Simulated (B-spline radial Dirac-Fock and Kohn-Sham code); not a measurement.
**Elastic and transport cross sections of americium for electrons**

Calculated with a radial finite-basis atomic code, using relativistic (Dirac) partial waves in the static field of the Dirac-Fock atom with Furness-McCarthy exchange, without polarisation or absorption potentials. Below a few hundred eV the neglected polarisation potential matters, most of all at small angles. σ_tr1 and σ_tr2 weight the cross section with 1 − P₁ and 1 − P₂ of cos θ; "backward" is the share scattered beyond 90°.

```
energy (eV)  σ (a₀²)  σ_tr1 (a₀²)  σ_tr2 (a₀²)  σ/σ_tr1  backward (%)
         50     51.5         14.2         13.0     3.64            13
       50.5     51.2         14.1         12.8     3.63            13
       52.9     49.9         13.8         12.1     3.61            14
       54.9     49.0         13.7         11.6     3.57            14
       73.5     41.8         13.9         10.1     3.01            17
       78.5     40.3         14.1         10.5     2.85            18
       79.4     40.0         14.2         10.5     2.82            18
       79.6     39.9         14.2         10.6     2.82            18
        100     34.2         14.7         12.6     2.34            21
        106     32.7         14.5         13.0     2.25            22
        184        ?            ?            ?        ?             ?
        200     20.0         7.51         9.50     2.67            14
        223     19.5         6.54         8.67     2.98            11
        300     19.2         5.03         7.33     3.81           8.2
```

Question: Fill in the row for 184 eV.

Answer: σ = 20.7 a₀², σ_tr1 = 8.43 a₀², σ_tr2 = 10.3 a₀², σ/σ_tr1 = 2.46, backward 16 %. The ratio σ/σ_tr1 is roughly the number of elastic collisions that randomise the direction.
